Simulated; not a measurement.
Cost and result for the atomization energy of C2H6FInO, SMILES `C[O][InH][CH2]F` (11 atoms, 10 bonds).

Z-matrix (Å, degrees):
```
C
O 1 1.401
H 1 1.098 2 110.3
H 1 1.097 2 113.9 3 -121.0
H 1 1.098 2 109.8 3 118.1
In 2 1.982 1 126.7 3 115.0
C 6 2.180 2 116.0 1 -0.3
H 6 1.709 2 111.1 1 179.1
F 7 1.387 6 111.6 2 -17.7
H 7 1.094 6 110.4 2 102.7
H 7 1.094 6 110.6 2 -138.0
```

The species carries charge 0 and has multiplicity 1. Correlated methods include outer-core shells of In, which these sets cover unevenly. In takes the def2 core potential. All single points use the PBE0-D4/def2-TZVP geometry. It is one conformer, not always the lowest. Program: an electronic-structure code. All runs use 4 threads of an INTEL XEON PLATINUM 8581C on a shared host. Times are those of one run each, without the atoms' runs, and a repeat can differ threefold. Electronic energies, without spin–orbit coupling; frozen cores. CCSD(T)/CBS adds CCSD(T) − MP2 in def2-TZVPP to the MP2 limit, and its time is that of the two runs behind it. T1 = 0.016. With those shells the extrapolation isn't a true limit. B3LYP takes the VWN-RPA correlation (the form of Gaussian; ORCA's B3LYP/G). HSE06 is the plane-wave form, built on full-range PBE exchange.

CCSD(T)/CBS is a level of theory with its own doubt, some kJ/mol a heavy atom from the limit and from the frozen cores, so smaller differences don't rank the functionals.

| level | functions | wall time | atomization (kcal/mol) | difference from CCSD(T)/CBS | per bond |
| --- | --- | --- | --- | --- | --- |
| BHLYP-D4/def2-TZVPP | 258 | 2.4 s | 846.7 | -38.2 | -3.8 |
| HSE06-D4/def2-TZVPP | 258 | 2.5 s | 879.8 | -5.1 | -0.5 |
| CAM-B3LYP-D4/def2-TZVPP | 258 | 2.8 s | 886.0 | 1.1 | 0.1 |
| r2SCANh-D4/def2-TZVPP | 258 | 3.4 s | 875.9 | -9.0 | -0.9 |
| B3LYP-D4/def2-TZVPP (with forces) | 258 | 3.8 s | 877.9 | -7.0 | -0.7 |
| B2PLYP/def2-TZVPP | 258 | 4.7 s | 870.0 | -14.9 | -1.5 |
| PBE-QIDH/def2-TZVPP | 258 | 4.7 s | 872.2 | -12.7 | -1.3 |
| ωB97X-V/def2-TZVPP | 258 | 5.5 s | 885.6 | 0.7 | 0.1 |
| CCSD(T)/def2-SVP | 112 | 7 s | 832.3 | -52.6 | -5.3 |
| ωB97M-V/def2-TZVPP (with forces) | 258 | 8 s | 883.8 | -1.1 | -0.1 |
| MP2/def2-QZVPP | 490 | 17 s | 888.1 | 3.2 | 0.3 |
| CCSD(T)/def2-TZVPP | 258 | 2.8 min | 861.2 | -23.7 | -2.4 |
| CCSD(T)/CBS(def2) | – | 3 min | 884.9 | 0.0 | 0.0 |

In def2-TZVPP, CCSD(T) changes the Hartree–Fock value by +242.9 kcal/mol (the triples alone add +14.6 kcal/mol) and MP2 changes it by +255.7 kcal/mol; breaking electron pairs costs correlation energy, which Hartree–Fock lacks. From BLYP to BHLYP (50 % exact exchange), in def2-TZVPP and without D4, the atomization energy moves by −29.4 kcal/mol: exact exchange takes away binding that semilocal exchange gives to molecules. The D4 term adds +7.1 kcal/mol with B3LYP and +3.8 kcal/mol with PBE0; it sums over pairs of atoms, weighted by their polarisabilities, and B3LYP, whose exchange is more repulsive, gets the larger term.

Spin–orbit coupling would lower the free In atoms strongly, and the atomization energy with them, by more than many differences here.

Hardware used for the timed runs behind this: 2 to 4 threads of Intel Xeon Platinum 8581C (where recorded). Some machines were shared, and the program was a development build.
